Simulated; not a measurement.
```yaml
crystal:
  periodic: [false, false, false]
  atoms:
    - {symbol: In, position_ang: [0.179115, -0.141085, -2.129119]}
    - {symbol: O, position_ang: [0.423807, -0.284613, 0.359478]}
    - {symbol: C, position_ang: [-1.062418, -0.217873, 1.147035]}
    - {symbol: C, position_ang: [0.670045, 0.685173, 1.284338]}
    - {symbol: H, position_ang: [-1.310667, -1.424334, 0.536472]}
    - {symbol: H, position_ang: [-1.732523, 0.329165, 1.000773]}
    - {symbol: H, position_ang: [-0.953371, -0.673992, 2.114060]}
    - {symbol: H, position_ang: [0.583376, 1.491814, 0.487295]}
    - {symbol: H, position_ang: [1.129636, 0.491484, 1.720380]}
    - {symbol: H, position_ang: [1.625098, 0.874146, 0.290917]}
    - {symbol: H, position_ang: [1.837993, -0.172719, -2.242897]}
    - {symbol: H, position_ang: [-0.738090, 1.076391, -2.158411]}
    - {symbol: H, position_ang: [-0.949202, -1.810317, -2.179976]}
basis:
  gaussian: {orbitals: def2-SVPD}
hamiltonian: {xc: {name: HF}, dispersion: d4}
scf: {lower_state_search: off}
output: {forces: true}
```

```sh
$ dft run in.yaml --threads 4 --pin off --events-out ev --progress --plain --max-ram 3916MiB
```

Shortened log:

```
Functional definition: HF
1763 factors; integrals over basis functions are off by at most 8.6e-4 eV
mean field evaluation 1: about -9361.6532 eV, gradient 3.0e1 eV
mean field evaluation 2: about -9361.8924 eV, gradient 3.1e1 eV
mean field evaluation 4: about -9364.6219 eV, gradient 5.0e0 eV
mean field evaluation 8: about -9364.7024 eV, gradient 5.7e-1 eV
mean field evaluation 16: about -9364.7059 eV, gradient 2.8e-6 eV
mean field -9364.70587610 eV, -344.1465933212 hartree, gradient 2.8e-6 eV, S^2 0.000000; 0 other end points of the search recorded, 0 dependent functions left out
reference -9364.70587610 eV, -344.1465933212 hartree; 25, 25 occupied and 142, 142 virtual orbitals, 1763 factors
Total energy: -9365.56827920 eV, -344.1782860504 hartree
Atom 0 at     0.179115    -0.141085    -2.129119 Å, force     0.205898    -4.878756     0.554574 eV/Å
Atom 1 at     0.423807    -0.284613     0.359478 Å, force    -9.807948    -3.603857     3.119534 eV/Å
Atom 2 at    -1.062418    -0.217873     1.147035 Å, force    10.949340   -19.739117    -2.832319 eV/Å
Atom 3 at     0.670045     0.685173     1.284338 Å, force   -34.459748    21.415470   -48.670840 eV/Å
Atom 4 at    -1.310667    -1.424334     0.536472 Å, force    -0.774979     3.734856     1.933392 eV/Å
Atom 5 at    -1.732523     0.329165     1.000773 Å, force    -9.666956    10.381464    -3.221726 eV/Å
Atom 6 at    -0.953371    -0.673992     2.114060 Å, force     0.785636     0.986632     0.490797 eV/Å
Atom 7 at     0.583376     1.491814     0.487295 Å, force    -0.223345     1.754049     3.068750 eV/Å
Atom 8 at     1.129636     0.491484     1.720380 Å, force    42.405636   -16.954226    43.065656 eV/Å
Atom 9 at     1.625098     0.874146     0.290917 Å, force     0.737023     2.157873     2.816346 eV/Å
Atom 10 at     1.837993    -0.172719    -2.242897 Å, force     1.002708    -0.094855    -0.189739 eV/Å
Atom 11 at    -0.738090     1.076391    -2.158411 Å, force    -2.352996     3.442659    -0.054136 eV/Å
Atom 12 at    -0.949202    -1.810317    -2.179976 Å, force     1.199731     1.397808    -0.080289 eV/Å
Dipole moment:    -0.058767     0.396537     0.607516 e Å
Checks for a lower state left out: stability, starts, cluster_reference, orbital_swaps, neighbouring_geometries, increment
```

Run time 2 s (4 threads of Intel Xeon on a shared host).

In the def2 sets In takes a core potential; there is no spin–orbit coupling.
